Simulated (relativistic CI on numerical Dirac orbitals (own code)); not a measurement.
**Forbidden transitions in Og⁴⁹⁺**

These numbers are calculated, not measured: Dirac-Coulomb-Breit CI, orbitals from a KLI potential per configuration, a model potential for QED, unscaled Slater integrals (own radial code, finite nucleus).

Configurations in the expansion (outside the closed core [Kr] 4d10 4f14): 5s2 5p6 5d, 5s2 5p6 5f, 5s2 5p5 5d2, 5s2 5p6 5g, 5s2 5p6 6s, 5s2 5p5 5d 5f, 5s 5p6 5d2, 5s2 5p5 5d 5g, 5s2 5p6 6p, 5s 5p6 5d 5f, 5s2 5p5 5d 6s, 5s2 5p6 6d, 5s 5p6 5d 5g, 5s2 5p6 6f, 5s2 5p5 5d 6p, 5s2 5p6 7s, 5s2 5p6 6g, 5s2 5p6 7p, 5s 5p6 5f 6s, 5s2 5p5 5d 6d, 5p6 5d3, 5p5 5d4, 5p5 5d3 5f, 5p6 5d 5f2, 5p6 5f3, 5p5 5d2 5f2, 5p6 5f2 5g, 5p6 5f2 6s, 5p5 5d 5f3, 5s 5p6 5f2, 5s 5p5 5f3. Double excitations out of closed p, d and f shells are left out; levels of such configurations are missing from the list, as are those of other unlisted configurations, and high levels can miss mixing partners. These lack a partner that the ground configuration has and come out too high: 5s2 5p5 5d 5g, 5s2 5p5 5d 6s, 5s2 5p5 5d 6p, 5s2 5p5 5d 6d, 5s2 5p6 6p.

```tsv
λ vac (nm)	Lower	Upper	Type	A (s⁻¹)	log gf
3.0131	5s2 5p5 5d2 4D°_5/2 [8]	5s2 5p5 5d 6s 4F°_9/2 [131]	E2	1.11e+08	-3.82
3.0298	5s2 5p5 5d2 4F°_5/2 [5]	5s2 5p5 5d 6s 2F°_7/2 [117]	E2	1.79e+08	-3.71
3.0361	5s2 5p5 5d2 4G°_9/2 [9]	5s2 5p5 5d 6s 4F°_9/2 [131]	E2	2.02e+08	-3.56
3.0377	5s2 5p5 5d2 2G°_7/2 [6]	5s2 5p5 5d 6s 2F°_7/2 [117]	E2	3.20e+08	-3.45
3.0400	5s2 5p6 5d 2D_3/2 [1]	5s2 5p6 6s 2S_1/2 [34]	E2	7.06e+08	-3.71
3.0431	5s2 5p5 5d2 4F°_7/2 [10]	5s2 5p5 5d 6s 4F°_9/2 [131]	E2	2.00e+08	-3.56
3.0605	5s2 5p5 5d2 4P°_5/2 [12]	5s2 5p5 5d 6s 4F°_9/2 [131]	E2	7.01e+07	-4.01
3.0686	5s2 5p5 5d2 2H°_11/2 [13]	5s2 5p5 5d 6s 4F°_9/2 [131]	E2	1.65e+08	-3.63
3.2421	5s2 5p5 5d 5f 4I_15/2 [75]	5s2 5p5 5d 5f 2I_13/2 [311]	M1	2.21e+08	-3.31
3.2669	5s2 5p5 5d2 4G°_11/2 [23]	5s2 5p5 5d2 2G°_9/2 [145]	E2	7.24e+07	-3.94
3.2669	5s2 5p5 5d2 4G°_11/2 [23]	5s2 5p5 5d2 2G°_9/2 [145]	M1	2.29e+08	-3.44
3.2962	5s2 5p5 5d2 2H°_11/2 [13]	5s2 5p5 5d2 2H°_9/2 [126]	E2	6.47e+07	-3.98
3.2962	5s2 5p5 5d2 2H°_11/2 [13]	5s2 5p5 5d2 2H°_9/2 [126]	M1	2.26e+08	-3.43
3.3075	5s2 5p5 5d2 4F°_9/2 [26]	5s2 5p5 5d2 2G°_9/2 [145]	E2	9.01e+07	-3.83
3.3075	5s2 5p5 5d2 4F°_9/2 [26]	5s2 5p5 5d2 2G°_9/2 [145]	M1	1.12e+08	-3.74
3.3651	5s2 5p5 5d2 2G°_9/2 [19]	5s2 5p5 5d2 2H°_9/2 [126]	E2	8.25e+07	-3.85
3.3651	5s2 5p5 5d2 2G°_9/2 [19]	5s2 5p5 5d2 2H°_9/2 [126]	M1	1.06e+08	-3.75
3.5309	5s2 5p5 5d2 4G°_11/2 [23]	5s2 5p5 5d 6s 4F°_9/2 [131]	E2	2.83e+08	-3.28
3.5316	5s2 5p5 5d2 2H°_11/2 [13]	5s2 5p5 5d 6s 2F°_7/2 [117]	E2	3.02e+08	-3.34
3.5404	5s2 5p6 5d 2D_5/2 [2]	5s2 5p6 6s 2S_1/2 [34]	E2	6.38e+08	-3.62
```

Terms are leading LS components. Brackets give the number of a level in order of energy, since labels repeat. The list gives strong lines, with weight on those to low levels, among the lowest 400 of 7639 levels, so that lines to higher ones, which can be the strongest, are missing. Levels whose partners in the same complex of configurations lie outside the list can be far off, and so can their lines. Rates are taken at the computed energies, electric ones in the length gauge.

At this charge energies of transitions that change n are usually good to better than 1 %, and those within a shell (Δn = 0) to a few per cent.

LS names give the leading component of a level, which can be under half, so a name can repeat, a term be missing and a line seem to break the LS rules.

Run time: the run behind this took 15 s of wall time on one thread of Arm Neoverse V1. The host was shared, so the time is rough.
